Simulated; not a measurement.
# Errors in the atomisation enthalpy at 298 K

10 molecules with two or more fluorines; the atomisation enthalpy at 298 K in kJ/mol, computed less measured. Shapes, held fixed at every level: PBE0-D4/def2-TZVP. Flexible molecules stand in one conformer, not always the lowest. Thermal terms are harmonic and unscaled (PBE0-D4/def2-TZVP); the spin-orbit lowering of the free atoms is taken from their spectra. Programs: an electronic-structure code. Measured values: Active Thermochemical Tables, CRC Handbook of Chemistry and Physics, NIST-JANAF tables.

Levels: A = HF/def2-TZVPP; B = wB97M-V/def2-TZVPP; C = B2PLYP/def2-TZVPP.

| molecule | from tabulated heats | A | B | C |
| --- | --- | --- | --- | --- |
| SF2 (sulfur difluoride) | 732 | -415 | +9 | -26 |
| SOF2 (thionyl fluoride) | 1229 | -630 | +49 | +11 |
| CClF3 (SMILES FC(F)(F)Cl) | 1787 | -658 | +14 | -33 |
| SiH2F2 (SMILES F[SiH2]F) | 1836 | -461 | -27 | -41 |
| C2ClF3 (chlorotrifluoroethylene) | 2299 | -858 | +18 | -32 |
| C2F3N (cyanotrifluoromethane) | 2640 | -1003 | +15 | -21 |
| C2Br2F4 (SMILES FC(F)(Br)C(F)(F)Br) | 2764 | -1074 | +23 | -44 |
| C2H4F2 (1,1-difluoroethane) | 2965 | -829 | +9 | -28 |
| C2HF3O2 (trifluoroacetic acid) | 3420 | -1248 | +11 | -50 |
| Si(CH3)F3 (methyltrifluorosilane) | 3292 | -782 | +33 | -2 |

Q: Which level does best on this set, which worst, and which err to one side?

A: 
| level | kind | mean error | mean absolute error | worst case |
| --- | --- | --- | --- | --- |
| HF/def2-TZVPP | Hartree–Fock | -795.8 | 795.8 | C2HF3O2 |
| wB97M-V/def2-TZVPP | range-separated hybrid | +15.4 | 20.8 | SOF2 |
| B2PLYP/def2-TZVPP | double hybrid | -26.6 | 28.8 | C2HF3O2 |

On this set wB97M-V/def2-TZVPP has the smallest mean absolute error and HF/def2-TZVPP the largest. HF/def2-TZVPP is too low in 10 of 10; wB97M-V/def2-TZVPP is too high in 9 of 10; B2PLYP/def2-TZVPP is too low in 9 of 10. The heats of SF2, C2ClF3, C2F3N, C2HF3O2 come from older tables and can be uncertain by 10 kJ/mol or more. The molecules' own spin-orbit binding is left out, so errors for heavy halides read too negative. The tabulated values of SOF2, SiH2F2, C2Br2F4, Si(CH3)F3 are in doubt (older tables, estimates, or at odds with other calculations) and kept here. Over the 6 molecules whose values aren't doubted the mean absolute errors are A 835.2; B 12.7; C 31.7. Hartree–Fock lacks correlation and underbinds. Relativity is left out for Br. Outer-core shells of Br are correlated, in sets that cover them unevenly. The set is small.

Run times: 40 timed runs behind this (inputs of 3 to 8 atoms) took 0.75 s to 3.3 min of wall time each (median 6.3 s), on 1 to 4 threads of various AMD EPYC, Arm Neoverse and Intel Xeon processors (where recorded), plus one NVIDIA H100 GPU for 4 of the runs. For example: wB97M-V/def2-TZVPP single point (10 runs), 1.1 to 9 s each on 2 to 4 threads, plus one NVIDIA H100 GPU for one of the runs; PBE0-D4/def2-TZVP vibrational analysis (9 runs), 2.9 to 99 s each on 2 to 4 threads, plus one NVIDIA H100 GPU for one of the runs. Launch command of the longest: `dft run in.yaml --threads 4 --pin off --events-out ev --progress --plain --max-ram 10444MiB`. The times give a sense of scale, and aren't a controlled comparison. Some hosts and some GPUs were shared, and the program was a development build.
